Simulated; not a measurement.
No XXVII, configuration [Xe] 4f14 5d8. Calculated with a radial shooting solver on a logarithmic mesh with Libxc functionals: non-relativistic Kohn-Sham, PBE, spin-polarised, spherical densities, point nucleus; open shells are filled with parallel spins first (spin-orbit coupling, left out, can overturn this in heavy ions); relativity is left out, which matters for an element this heavy.

Radial electron density D(r) = 4 pi r^2 rho(r):

r (bohr),D(r) (e/bohr),spin D(r)
0.001499,15.98,-0.0000474
0.001983,25.35,-0.0000750
0.002624,38.95,-0.000115
0.003444,56.82,-0.000167
0.004557,79.43,-0.000231
0.006029,103.5,-0.000285
0.007978,123.5,-0.000262
0.01047,132.8,0.0000795
0.01385,130.0,0.00176
0.01833,124.3,0.00858
0.02426,134.0,0.0330
0.03184,164.4,0.104
0.04212,191.9,0.281
0.05574,184.9,0.585
0.07375,168.5,0.836
0.0968,184.3,0.626
0.1281,184.5,0.0459
0.1695,139.7,0.393
0.2242,139.6,1.56
0.2967,137.2,0.793
0.3894,74.07,0.148
0.5152,45.62,3.21
0.6817,36.28,4.31
0.902,11.50,1.61
1.184,1.167,0.187
1.567,0.02571,0.00467

D(r) has 4 maxima, at r = 0.0112, 0.0456, 0.113, 0.259 bohr, and minima at 0.0186, 0.0743, 0.193 bohr, inside which lie 1.89, 11.44, 31.07 electrons.

Timing: the run behind this took 0.21 s on one thread (processor not recorded).
